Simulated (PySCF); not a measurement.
Series N+XY, Y = methyl, computed as singlets and as triplets. Gas-phase values, no solvent. One relaxed conformer stands for each flexible species; it need not be the lowest. Strings in code marks are SMILES.

All values below come from B3LYP-D3(BJ)/def2-TZVP (PySCF 2.14.0). B3LYP has the VWN-RPA correlation part, as in Gaussian. 

| species | highest occupied spin orbital (eV) |
|---|---|
| X = methyl, multiplicity 1 (`[N+](C)C` (singlet; the order of the spin states depends on the level)) | – |
| X = methyl, multiplicity 3 (`C[N+]C` (triplet; the order of the spin states depends on the level)) | (withheld) |
| X = cyano, multiplicity 3 (`C[N+]C#N` (lower triplet)) | -15.79 |
| X = ethynyl, multiplicity 3 (`C#C[N+]C` (lower triplet)) | -13.81 |
| X = mercapto, multiplicity 3 (`C[N+]S` (excited triplet; C–N–S–H torsion 106°)) | -13.60 |
| X = vinyl, multiplicity 1 (`C=C[N+]C` (singlet; the order of the spin states depends on the level; C–C–N–C torsion 180°)) | – |
| X = vinyl, multiplicity 3 (`C=C[N+]C` (triplet; the order of the spin states depends on the level; C–C–N–C torsion 180°)) | -12.90 |
| X = formyl, multiplicity 1 (`C[N+]C=O` (singlet; the order of the spin states depends on the level; C–N–C–O torsion 87°)) | – |

Question: What belongs in the gaps?

Answer: 
- X = methyl, multiplicity 3 (`C[N+]C` (triplet; the order of the spin states depends on the level)), highest occupied spin orbital (eV): -14.61
